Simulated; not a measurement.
Reaction (redistribution): `F[CH]([GaH2])[SiH2]Cl` + `C/N=C(\C)[SiH3]` → `C/N=[C](\C)[GaH2]` + `FC([SiH3])[SiH2]Cl`

Gas-phase electronic energies from the program, PBE0-D4/def2-TZVP geometries. CCSD(T)/CBS adds triple-zeta CCSD(T) − MP2 to the extrapolated MP2 energy (def2 sets, frozen cores). Double bonds are as drawn, so ΔE can hold a change between cis and trans. For Ga outer-core shells are correlated without core-valence functions, which leaves a few kJ/mol of doubt a bond. Scalar relativity is left out up to krypton. Each species was taken in one conformer, which may not be the lowest.

```csv
level,ΔE (kcal/mol)
HF/def2-TZVPP,0.8
CCSD/def2-TZVPP,1.1
HF/def2-QZVPP,1.0
MP2/CBS(def2),1.7
```

Problem. What does CCSD(T)/CBS give? (Best estimate.)

Solution. The calculation gave: +1.6 kcal/mol. The listed levels differ from it by -0.8, -0.5, -0.6, 0.1 kcal/mol.

Largest T1 diagnostic among the species: 0.012.

CCSD(T)/CBS has its own doubt, a few kJ/mol and more with outer-core shells, so smaller differences from it don't rank the levels.

Wall times of runs on species here: CCSD(T)/def2-TZVPP single point (4 runs), 7.5 s to 5 min each. They ran on 2 to 4 threads of AMD EPYC 7R13 or Arm Neoverse V1, plus one NVIDIA H100 GPU for one of the runs. Shared hosts and GPUs; development build.
